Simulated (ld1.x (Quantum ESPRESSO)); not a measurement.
**Building the TM potential for Fe (LDA (PZ), fully relativistic).**

iron (Fe), norm-conserving Troullier–Martins (Kleinman–Bylander form), made with ld1.x (Quantum ESPRESSO) 7.5 (LDA (PZ), fully relativistic). Core [Ar], reference 3d6 4s2 4p0. Waves: 4p (bound, empty): rc 2.85 bohr; 3d (bound): rc 1.10 bohr; 4s (bound): rc 2.50 bohr. Local part: the s channel. Core correction: a·sin(br)/r model core inside 0.70 bohr.

Open shells are filled in proportion to 2j + 1 (rel_dist='average').

All-electron outer shells of the reference configuration (LDA (PZ), scalar-relativistic, ld1.x):

| shell | level (eV) | outermost node (bohr) | outermost maximum (bohr) |
| --- | --- | --- | --- |
| 3s | -93.51 | 0.33 | 0.70 |
| 3p | -59.93 | 0.30 | 0.72 |
| 3d | -7.75 | – | 0.71 |
| 4s | -5.49 | 1.01 | 2.38 |
| 4p | -1.44 | 1.10 | 3.29 |

Is a potential produced?

No. ld1.x (Quantum ESPRESSO) 7.5 stopped with "run_pseudo: Errors in PS-KS equation": the pseudo-atom solver did not find the valence states with the expected number of nodes, which is the usual sign of a ghost state.

Time and hardware: the run behind this lasted 0.41 s of wall time on one thread (processor not recorded).
